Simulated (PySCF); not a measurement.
**Atomic charges by several schemes**

C₅H₆NO₂S (charge -1).
Cartesian coordinates in Å at the GFN2-xTB level; atoms count from 1:
```xyz
15
C5H6NO2S angstrom
C     -0.1413    1.5438   -0.5865
C      0.1427    0.3634    0.3251
S      0.9354    0.8461    1.8882
C     -1.1107   -0.4882    0.5972
C     -1.6763   -1.0179   -0.6044
N     -2.1284   -1.4268   -1.5773
C      1.3583   -0.4012   -0.0351
O      2.3012   -0.0038   -0.7017
O      1.3531   -1.6986    0.4235
H      0.8011    2.0280   -0.8317
H     -0.6212    1.2112   -1.5092
H     -0.7865    2.2609   -0.0798
H     -1.8509    0.1385    1.1051
H     -0.8316   -1.3111    1.2598
H      2.2506   -2.0364    0.3046
```

Density: PBE0/pcSseg-1 (PySCF); schemes: Mulliken, IAO, Hirshfeld and ESP-fitted. Isolated species at its GFN2-xTB geometry (one conformer only). The pcSseg-1 basis has no diffuse functions, a weakness for an anion.

**Question.** Atoms with like bonding are taken together and averaged. Do the Mulliken, IAO, Hirshfeld and ESP-fitted schemes agree on where the charge is lowest?

**Answer.** The schemes don't all agree: Mulliken C2 (-0.628); IAO S3 (-0.602); Hirshfeld S3 (-0.491); ESP-fitted C4 (-0.868).

**Question.** Do the Mulliken, IAO, Hirshfeld and ESP-fitted schemes agree on where the charge is highest?

**Answer.** All schemes agree: Mulliken C7 (+0.555); IAO C7 (+0.496); Hirshfeld C7 (+0.161); ESP-fitted C7 (+0.687).

**Question.** For which atoms does the sign change between the 4 schemes (beyond +0.03 e in one, beyond −0.03 e in another)?

**Answer.** C2. Atomic charges aren't observables, and each scheme defines them in its own way.

**Question.** What partial charge does each atom carry?

**Answer.** In e; atoms taken as equivalent share a row and are averaged (×n: the atom named and its like, n in all):

| atom | environment | Mulliken | IAO | Hirshfeld | ESP-fitted |
| --- | --- | --- | --- | --- | --- |
| C1 | methyl carbon | -0.095 | -0.417 | -0.144 | -0.603 |
| C2 | sp3 carbon bound to sulfur | -0.628 | -0.056 | -0.010 | +0.263 |
| S3 | thiolate sulfur | -0.466 | -0.602 | -0.491 | -0.692 |
| C4 | sp3 carbon next to a nitrile | -0.044 | -0.307 | -0.070 | -0.868 |
| C5 | nitrile carbon | +0.055 | +0.156 | +0.080 | +0.679 |
| N6 | nitrile nitrogen | -0.309 | -0.317 | -0.286 | -0.627 |
| C7 | carboxylic acid carbon | +0.555 | +0.496 | +0.161 | +0.687 |
| O8 | acid carbonyl oxygen | -0.474 | -0.549 | -0.342 | -0.623 |
| O9 | acid hydroxyl oxygen | -0.405 | -0.527 | -0.210 | -0.625 |
| H10/H11/H12 | methyl hydrogen | +0.099 | +0.137 | +0.022 | +0.161 |
| H13 | methylene hydrogen | +0.141 | +0.168 | +0.047 | +0.270 |
| H14 | methylene hydrogen | +0.162 | +0.193 | +0.043 | +0.255 |
| H15 | acid proton | +0.210 | +0.352 | +0.156 | +0.399 |

Mean size of the charges over all atoms: ESP-fitted 0.472 e, IAO 0.303 e, Mulliken 0.256 e, Hirshfeld 0.140 e. Each set sums to the total charge, -1, to within 0.001 e. The IAO scheme projects the occupied orbitals on a minimal set of polarised atomic orbitals and counts the electrons in each atom's part of it. The Hirshfeld scheme weights the molecular density at each point by an atom's share of the summed free-atom densities.

Some averages cover members that differ in this geometry: H10/H11/H12, IAO +0.118 to +0.161; H10/H11/H12, Mulliken +0.087 to +0.119 e.

**Question.** How many electrons does the ESP-fitted scheme count on O8?

**Answer.** Z − q = 8 − (-0.623) ≈ 8.622.

**Question.** How closely do the schemes follow one another over all atoms?

**Answer.** Correlation coefficient and root-mean-square difference: IAO with Hirshfeld 0.92, 0.187 e; IAO with ESP-fitted 0.92, 0.245 e; Hirshfeld with ESP-fitted 0.84, 0.381 e; Mulliken with IAO 0.82, 0.197 e; Mulliken with Hirshfeld 0.77, 0.207 e; Mulliken with ESP-fitted 0.64, 0.403 e.

The PBE0/pcSseg-1 NMR shielding run behind this (15 atoms in its input) took 39 s (wall time) on one thread of Arm Neoverse V1, with a peak memory of 0.88 GiB. The host was shared with other jobs.
